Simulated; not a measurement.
`[NH]=[W](=[NH])([NH2])[OH]` + CH₃OH → `C[O][W](=[NH])(=[NH])[OH]` + NH₃  (ligand exchange at a W–N bond)

Program: an electronic-structure code. Geometries: PBE0-D4/def2-TZVP. ΔE: electronic, gas phase. CBS: MP2 limit from def2 TZ/QZ plus the TZ coupled-cluster correction, frozen cores. This one scheme is used for every species. Functionals use def2-TZVPP. B3LYP here is the variant with VWN-RPA as its local correlation; programs differ in this. HSE06 is defined as in plane-wave codes. def2 core potentials past Kr. For W outer-core shells are correlated without core-valence functions, which leaves a few kJ/mol of doubt a bond. One conformer a species, not always the lowest.

`[NH]=[W](=[NH])([NH2])[OH]`:

Cartesian coordinates in Å:
```
N -0.057 0.682 1.728
W 0.167 0.189 0.061
N -0.798 1.073 -1.108
N -0.389 -1.678 -0.058
O 2.017 0.411 -0.366
H -0.414 1.207 2.510
H -1.469 1.761 -1.412
H -0.874 -2.062 -0.852
H -0.446 -2.289 0.741
H 2.263 0.706 -1.245
```

CH₃OH:

```xyz
6

C     0.017    0.300   -0.192
O    -0.547   -0.892    0.306
H    -0.712    0.737   -0.874
H     0.943    0.122   -0.752
H     0.221    1.029    0.602
H     0.079   -1.296    0.910
```

`C[O][W](=[NH])(=[NH])[OH]`:

Cartesian coordinates in Å:
```
C -1.445 -0.868 -1.407
O -1.103 -0.325 -0.158
W 0.440 0.437 0.596
N 0.827 -0.424 2.072
N 1.726 0.338 -0.590
O 0.173 2.279 1.010
H -1.599 -1.946 -1.309
H -0.662 -0.684 -2.149
H -2.377 -0.411 -1.751
H 1.343 -1.012 2.705
H 2.632 0.070 -0.940
H 0.043 2.548 1.921
```

NH₃:

Z-matrix (Å, degrees):
```
N
H 1 1.013
H 1 1.013 2 107.1
H 1 1.013 2 107.1 3 -114.5
```

```tsv
level	ΔE (kcal/mol)	difference from CCSD(T)/CBS
LDA (SPW92)	-8.0	-0.2
revPBE-D4	-8.6	-0.8
ωB97X-V	-8.5	-0.7
PBE-QIDH	-7.9	-0.1
PBE	-8.2	-0.4
r2SCAN	-9.2	-1.4
B3LYP	-8.5	-0.7
HSE06	-7.5	0.3
CAM-B3LYP	-8.5	-0.7
LC-ωPBE	-7.9	-0.1
CCSD(T)/CBS	-7.8	0
```

Largest T1 diagnostic among the species: 0.020, so the coupled-cluster value is less sure than usual.

From BLYP to BHLYP (50 % exact exchange), in def2-TZVPP and without D4, ΔE moves by +0.8 kcal/mol. Leaving LDA and LC-ωPBE aside and taking each functional with its dispersion term where it has one, the values, not all of them listed here, spread over 2.3 kcal/mol, from B97M-V to HSE06-D4.

CCSD(T)/CBS has its own doubt, a few kJ/mol and more with outer-core shells, so smaller differences from it don't rank the levels.

Wall-clock times of runs on species here (4 to 12 atoms): revPBE-D4/def2-TZVPP single point (4 runs), 0.56 to 3.6 s each on 2 to 4 threads; PBE0-D4/def2-TZVPP single point (4 runs), 0.46 to 5.5 s each on 2 to 4 threads; LC-wPBE/def2-TZVPP single point (3 runs), 0.75 to 4.8 s each on 2 to 4 threads; CCSD(T)/def2-TZVPP single point (4 runs), 1.6 s to 8.8 min each on 2 to 4 threads, plus one NVIDIA H100 GPU for one of the runs; B97M-V/def2-TZVPP single point (4 runs), 1.2 to 18 s each on 2 to 4 threads; PBE0-D4/def2-TZVP vibrational analysis (4 runs), 7.5 s to 4 min each on 2 to 4 threads. They ran on various AMD EPYC and Arm Neoverse processors (where recorded). Some hosts and some GPUs were shared with other jobs. The program was a development build.
